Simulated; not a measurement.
Reactions of CH4BBrS, SMILES `CB(S)Br`.

Program: an electronic-structure code. Geometries: PBE0-D4/def2-TZVP. ΔE: electronic, gas phase. CCSD(T)/CBS is the MP2 limit (def2-TZVPP, def2-QZVPP) plus CCSD(T) − MP2 in def2-TZVPP, frozen cores. Double bonds are as drawn, so ΔE can hold a change between cis and trans. Functionals use def2-TZVPP. For Br outer-core shells are correlated without core-valence functions, which leaves a few kJ/mol of doubt a bond. Scalar relativity is left out up to krypton. Each species was taken in one conformer, which may not be the lowest.

| reaction | HF/CBS(def2) (eV) | B2PLYP (eV) | PBE-D4 (eV) | ωB97X-V (eV) | CCSD(T)/CBS(def2) (eV) |
| --- | --- | --- | --- | --- | --- |
| `CB(S)Br` + `F/C=C/[SiH3]` → `CB([SiH3])S` + `F/C=C/Br` | 1.84 | 1.72 | 1.56 | 1.68 | 1.74 |
| `CB(S)Br` + `CO[BH][ZnH]` → `COB(S)Br` + `C[BH][ZnH]` | 0.25 | 0.34 | 0.36 | 0.30 | 0.32 |
| `CB(S)Br` + `[SiH3]/C=C/C[SiH3]` → `CB(S)C[SiH3]` + `[SiH3]/C=C/Br` | 0.89 | 0.80 | 0.76 | 0.80 | 0.82 |
| `CB(S)Br` + `CC(=O)O[SiH3]` → `CB(S)O[SiH3]` + `CC(=O)Br` | -0.02 | -0.14 | -0.14 | -0.02 | -0.07 |

Largest T1 diagnostic: 0.016, for `CO[BH][ZnH]`.

Wall-clock times of runs on species here: CCSD(T)/def2-TZVPP single point (11 runs), 12 s to 20 min each. They ran on 2 to 4 threads of various AMD EPYC, Arm Neoverse and Intel Xeon processors (where recorded), plus one NVIDIA H100 GPU for one of the runs. Some shared hosts and GPUs; development build.
